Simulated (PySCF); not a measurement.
SMILES FC(F)/C=C\[C@@H]1CO1, C$_{5}$H$_{6}$F$_{2}$O

Molfile (atoms numbered from 1):
```
C5H6F2O
     RDKit          3D

 14 14  0  0  0  0  0  0  0  0999 V2000
    1.8248   -0.6011   -1.2393 F   0  0  0  0  0  0  0  0  0  0  0  0
    1.6693    0.4083   -0.3301 C   0  0  0  0  0  0  0  0  0  0  0  0
    2.9170    0.8847   -0.0963 F   0  0  0  0  0  0  0  0  0  0  0  0
    1.0716   -0.1213    0.9383 C   0  0  0  0  0  0  0  0  0  0  0  0
   -0.2252   -0.2303    1.1962 C   0  0  0  0  0  0  0  0  0  0  0  0
   -1.3637    0.1535    0.3339 C   0  0  2  0  0  0  0  0  0  0  0  0
   -1.5258   -0.3762   -1.0326 C   0  0  0  0  0  0  0  0  0  0  0  0
   -1.1684    0.9508   -0.7992 O   0  0  0  0  0  0  0  0  0  0  0  0
    1.0805    1.2010   -0.8117 H   0  0  0  0  0  0  0  0  0  0  0  0
    1.8026   -0.4564    1.6599 H   0  0  0  0  0  0  0  0  0  0  0  0
   -0.5318   -0.6459    2.1461 H   0  0  0  0  0  0  0  0  0  0  0  0
   -2.2762    0.3759    0.8834 H   0  0  0  0  0  0  0  0  0  0  0  0
   -0.7504   -1.0082   -1.4493 H   0  0  0  0  0  0  0  0  0  0  0  0
   -2.5250   -0.5353   -1.4214 H   0  0  0  0  0  0  0  0  0  0  0  0
  1  2  1  0
  2  3  1  0
  2  4  1  0
  4  5  2  0
  5  6  1  0
  6  7  1  0
  7  8  1  0
  8  6  1  0
  2  9  1  0
  4 10  1  0
  5 11  1  0
  6 12  1  1
  7 13  1  0
  7 14  1  0
M  END
```

Level of theory: PySCF 2.14.0, GIAO PBE0/pcSseg-1 magnetisability, rotational g tensor and spin-rotation constants, non-relativistic, gas phase. Geometry: GFN2-xTB.

(1) How diamagnetic is it, and how anisotropic?

(2) Split it along the inertial axes a, b, c into diamagnetic and paramagnetic parts about the centre of mass, with the quadrupole moment.

(3) And the rotational g tensor?

Answers

(1) Isotropic -1061 × 10⁻³⁰ J/T², or -63.9 × 10⁻⁶ cm³/mol; principal values -1151, -1089, -943 × 10⁻³⁰ J/T², anisotropy 185 × 10⁻³⁰ J/T² (root of half the summed squared differences of the principal values). The susceptibility is in cgs units.

(2) 
```csv
axis,χ (10⁻⁶ cm³/mol),diamagnetic (10⁻⁶ cm³/mol),paramagnetic (10⁻⁶ cm³/mol),summed x² of all electrons (Å²),quadrupole Θ (D Å)
a,-67.6,-392.6,325.0,181.1,+0.32
b,-57.8,-903.7,845.8,60.6,+3.40
c,-66.2,-1025.5,959.3,31.9,-3.73
```
Anisotropies 2χaa − χbb − χcc = -11.1 and 2χbb − χaa − χcc = +18.2 × 10⁻⁶ cm³/mol. Θ is traceless in Buckingham's convention.

(3) 
| axis | rotational constant (GHz) | g | nuclear part | electronic part |
| --- | --- | --- | --- | --- |
| a | 3.8222 | -0.0230 | 0.5606 | -0.5836 |
| b | 1.3664 | -0.0156 | 0.5273 | -0.5430 |
| c | 1.2036 | -0.0066 | 0.5358 | -0.5424 |

Asymmetric top; isotopes 12C, 19F, 1H, 16O; no vibrational averaging.

Run time: the PySCF run behind this (14 atoms in its input) took 24 s (wall time) on one thread of Arm Neoverse V1, with a peak memory of 0.75 GiB. The host was shared with other jobs.
